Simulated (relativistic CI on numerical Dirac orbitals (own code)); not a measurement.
**Po LXXV: sensitivity of the levels to the model**

Base calculation: Dirac-Coulomb-Breit CI, orbitals from a KLI potential per configuration, a model potential for QED, unscaled Slater integrals.

Configuration list (outside the closed core 1s2): 2s2 2p6, 2s2 2p5 3s, 2s2 2p5 3p, 2s2 2p5 3d, 2s 2p6 3s, 2s 2p6 3p, 2s 2p6 3d, 2s2 2p5 4s, 2s2 2p5 4p, 2s2 2p5 4d, 2s2 2p5 4f, 2s2 2p4 3s2, 2s2 2p4 3s 3p, 2s2 2p4 3s 3d, 2s 2p6 4s, 2s2 2p4 3p2. Levels of other configurations are missing.

Variants: (1) valence Slater integrals scaled by 0.9; (2) Breit term removed. Shifts of the energy above 2s2 2p6 1S_0, in eV, for the lowest level and the first level of each name with at least 55 % of one term (blank where a level changes its place among those of its configuration and J or its character, or is not in the variant):

| Level | Base | Δ(1) | Δ(2) |
| --- | --- | --- | --- |
| 2s2 2p6 1S_0 | 0.0 | 0.0 | 0.0 |
| 2s2 2p5 3s 3P°_2 | 10749.1 | +0.3 | +29.0 |
| 2s2 2p5 3s 1P°_1 | 10759.4 | -0.7 | +28.3 |
| 2s2 2p5 3p 3D_3 | 11628.7 | +0.5 | +30.6 |
| 2s2 2p5 3p 1P_1 | 11629.5 | +0.6 | +29.6 |
| 2s2 2p5 3p 3P_2 | 11644.6 | -0.8 | +27.8 |
| 2s2 2p5 3p 1S_0 | 11713.7 | -7.3 | +25.0 |
| 2s2 2p5 3d 3P°_0 | 11816.2 | +2.1 | +24.5 |
| 2s2 2p5 3d 3P°_1 | 11827.9 | +0.6 | +29.2 |
| 2s2 2p5 3d 3F°_4 | 11978.8 | +1.0 | +36.6 |
| 2s2 2p5 3d 3D°_3 | 11999.4 | -0.8 | +33.6 |
| 2s2 2p5 3d 1P°_1 | 12032.4 | -4.4 | +35.5 |
| 2s2 2p5 3s 3P°_0 | 13262.4 | +0.6 | +54.4 |
| 2s2 2p5 3s 3P°_1 | 13265.8 | 0.0 | +56.5 |
| 2s2 2p5 3p 3D_1 | 13439.0 | +1.1 | +50.7 |
| 2s2 2p5 3p 3P_0 | 13500.0 | -4.7 | +46.0 |
| 2s 2p6 3s 3S_1 | 13855.0 | +1.4 | +29.1 |
| 2s 2p6 3s 1S_0 | 13900.1 | -3.1 | +26.5 |
| 2s 2p6 3p 3P°_1 | 14043.3 | -0.1 | +23.0 |
| 2s 2p6 3p 3P°_0 | 14044.5 | +0.1 | +19.0 |
| 2s2 2p5 3d 3F°_2 | 14340.3 | +0.6 | +59.0 |
| 2s 2p6 3p 3P°_2 | 14743.6 | 0.0 | +28.8 |

At this charge energies of transitions that change n are usually good to better than 1 %, and those within a shell (Δn = 0) to a few per cent.

Ionisation energy from one configuration of each of the two ions, the ground ones as tabulated or assumed: base 20661.9 eV; Breit term removed 20700.4 eV. The NIST ASD value (theoretical) is 20670 ± 90 eV.

LS names give the leading component of a level, which can be under half, so a name can repeat, a term be missing and a line seem to break the LS rules.

Time and hardware: 3 timed runs behind this needed 0.32 to 0.62 s of wall time each, on one thread (processor not recorded).
